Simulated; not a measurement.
`CC[SiH]1CO1` + H₂ → `C[SiH]1CO1` + CH₄ at 298.15 K and 1 bar (hydrogenolysis of a C–C bond).

Computed with an electronic-structure code on PBE0-D4/def2-TZVP structures; ΔE is electronic, products minus reactants. CBS: MP2 limit from def2 TZ/QZ plus the TZ coupled-cluster correction, frozen cores. This one scheme is used for every species. One conformer a species, not always the lowest.

```tsv
species	CCSD(T)/CBS energy (Eh)	H − E (kJ/mol)	S (J/(mol·K))
`CC[SiH]1CO1`	-483.21487	295.6	339.3
H₂	-1.17544	35.1	130.4
`C[SiH]1CO1`	-443.95856	216.0	304.7
CH₄	-40.46206	127.4	186.2
```

H − E and S are ideal-gas, rigid-rotor, harmonic terms from PBE0-D4/def2-TZVP, for one conformer and one mirror image of each species. For small species the MP2-based limit differs from directly extrapolated CCSD(T) by up to some mEh (0.8 for H₂); such offsets cancel only in part. 1 Eh = 2625.50 kJ/mol, R = 8.31446 J/(mol·K).

Q: By hand: ΔE, ΔH, ΔS and ΔG.

A: ΔE = (-443.95856) + (-40.46206) − (-483.21487) − (-1.17544) = -0.03031 Eh = -79.6 kJ/mol. Δ(H − E) = 216.0 + 127.4 − 295.6 − 35.1 = 12.7, so ΔH = -66.9 kJ/mol. ΔS = 304.7 + 186.2 − 339.3 − 130.4 = 21.2 J/(mol·K). ΔG = -66.9 − 298.15 × (21.2)/1000 = -73.2 kJ/mol.

Q: By hand: the equilibrium constant, and the temperature at which ΔG would vanish if ΔH and ΔS stayed fixed.

A: log₁₀ K = −ΔG/(RT ln 10) = 12.8. ΔH and −TΔS have one sign here, so there is no such temperature.

ΔH outweighs TΔS. A doubt of 5 kJ/mol in ΔE shifts log₁₀ K by 0.9 here. Other conformers and mirror images would add mixing entropy, several J/(mol·K) or more a flexible species. Modes under 60 cm⁻¹, often nearly free rotors, make the harmonic entropy too high. These are equilibria of isolated gas molecules and say nothing of rates. Largest T1 diagnostic: 0.013 (customary marks: 0.02 for closed shells, 0.045 for open ones).

Wall times of runs on species here (2 to 13 atoms): PBE0-D4/def2-TZVP relaxation (4 runs), 0.15 to 35 s each; PBE0-D4/def2-TZVP vibrational analysis (4 runs), 0.15 s to 3.1 min each. They ran on 2 to 4 threads of Arm Neoverse V1 or Arm Neoverse V2 (where recorded). Some hosts were shared, so the times are rough. The program was a development build.
